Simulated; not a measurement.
Species: Rn3+. Configuration: [Hg] 6p3. All-electron calculation, Dirac Kohn-Sham, PBE, spin-unpolarised, spherical densities, point nucleus; open shells fill j = l - 1/2 first. Program: a radial shooting solver on a logarithmic mesh with Libxc functionals.

Normalised radial functions P(r) = r R(r) (large component), r in bohr:

r,5p3/2
0.0007837,0.0014
0.001062,0.0024
0.001428,0.0042
0.00192,0.0072
0.002602,0.0125
0.003498,0.0210
0.004703,0.0349
0.006323,0.0570
0.00857,0.0917
0.01152,0.1406
0.01549,0.2049
0.02099,0.2797
0.02823,0.3390
0.03795,0.3424
0.05143,0.2301
0.06915,-0.0194
0.09297,-0.3322
0.125,-0.4890
0.1694,-0.2366
0.2278,0.3427
0.3062,0.7097
0.415,0.3143
0.5579,-0.6029
0.7501,-1.2264
1.017,-1.0928
1.367,-0.5691
1.838,-0.1769
2.471,-0.0303
3.348,-0.0022
4.502,-0.0001
6.053,0.0000

5p3/2: eigenvalue -149.38 eV, 3 radial nodes at r = 0.0679, 0.193, 0.462 bohr, <r> = 0.895 bohr, 90 % of the charge inside 1.28 bohr.

Cost: the calculation behind this needed 0.25 s on one thread (processor not recorded).
